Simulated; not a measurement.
Task: Rg0.5+, 110.5 electrons, occupied as [Rn] 5f14 6d7.5 7s1 7p2 (fractional occupations, a model configuration). Calculated with a radial shooting solver on a logarithmic mesh with Libxc functionals: Dirac Kohn-Sham, PBE, spin-unpolarised, spherical densities, point nucleus; open shells are shared between the two j in proportion to 2j + 1. Some entries of the table are withheld. Estimate them.

orbital,occ.,eigenvalue (hartree),<1/r> (bohr^-1),r(max) (bohr)
1s1/2,2,-6915.303,187.5,0.005326
2s1/2,2,-1399.283,49.94,0.03499
2p1/2,2,-1354.427,49.51,0.02306
2p3/2,4,-973.8419,28.44,0.03496
3s1/2,2,-373.6808,17.40,0.1009
3p1/2,2,-353.9168,17.19,0.09212
3p3/2,4,-262.0463,11.57,0.1152
3d3/2,4,-234.3871,11.47,0.08714
3d5/2,6,-218.6149,10.64,0.09277
4s1/2,2,-106.2254,7.361,0.2237
4p1/2,2,-96.98918,7.208,(1)
4p3/2,4,-70.92399,5.302,(2)
4d3/2,4,-57.51857,5.134,0.2469
4d5/2,6,-53.29734,4.836,0.2578
4f5/2,6,-35.69331,4.621,0.2110
4f7/2,8,-34.45686,4.510,0.2156
5s1/2,2,-27.43700,3.379,0.4465
5p1/2,2,-23.42252,3.250,0.4522
5p3/2,4,-16.03169,2.513,0.5321
5d3/2,4,-10.45849,2.308,0.5509
5d5/2,6,-9.41421,2.185,0.5735
6s1/2,2,(3),1.486,0.8902
6p1/2,2,-3.72109,1.363,0.9396
5f5/2,6,-2.88576,1.802,0.6213
5f7/2,8,-2.67172,1.754,0.6340
6p3/2,4,-2.22358,1.048,1.136
6d3/2,3,-0.70240,0.7895,1.369
7s1/2,1,-0.62524,(4),2.044
6d5/2,4.5,-0.58497,0.7327,1.450
7p1/2,0.666667,-0.33823,0.4472,2.400
7p3/2,1.33333,-0.20111,0.3302,3.144

Result: 
(1) 4p1/2 r(max) (bohr): 0.2186
(2) 4p3/2 r(max) (bohr): 0.2609
(3) 6s1/2 eigenvalue (hartree): -5.12107
(4) 7s1/2 <1/r> (bohr^-1): 0.5536

Run time: the calculation behind this took 0.25 s of wall time on one thread (processor not recorded).
